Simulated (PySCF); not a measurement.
## Shieldings and the share of exact exchange

Molecule: SMILES [GeH2]([N]=C)[PH2], CH6GeNP.

Bonds (- single, = double, # triple, : aromatic): C1=N2 1.263 Å, N2-Ge3 1.864 Å, Ge3-P4 2.320 Å. C1 carries H5, H6; Ge3 carries H7, H8; P4 carries H9, H10. H5 is cis to Ge3; H6 is trans to Ge3.

GIAO shieldings (ppm, equivalent atoms averaged) in PySCF on the PBE0-D3(BJ)/def2-SVP geometry, basis pcSseg-2, gas phase, non-relativistic:

```tsv
functional	exact exchange (%)	σ(C1)	σ(Ge3)
BLYP	0	1.9	1291.9
BP86	0	4.2	1310.8
PBE	0	3.7	1322.2
B3LYP	20	3.8	1343.2
mPW1PW91	25	6.0	1378.6
BHandHLYP	50	8.1	1419.7
HF	100	18.3	1545.0
```

Q: Fit each shielding as a line in the percentage of exact exchange.

A: σ(C1) = 2.5 + 0.15 x (rms 1.3 ppm); σ(Ge3) = 1307.4 + 2.36 x (rms 10.6 ppm). The functionals also differ in their semilocal parts, which the line can't hold; Hartree–Fock has no correlation at all.

Q: What does the line predict for PBE0 (25 %), and what does the run give?

A: σ(C1): 6.2 predicted, 6.4 computed; σ(Ge3): 1366.4 predicted, 1385.2 computed ppm.

Cost: 8 timed runs behind this (inputs of 10 atoms) needed 16 to 31 s of wall time each (median 29 s), on one thread of Arm Neoverse V2. For example: HF/pcSseg-2 NMR shielding, 16 s; BP86/pcSseg-2 NMR shielding, 31 s. Each time covers all that its run computed. The hosts were shared with other jobs, which can slow a run.
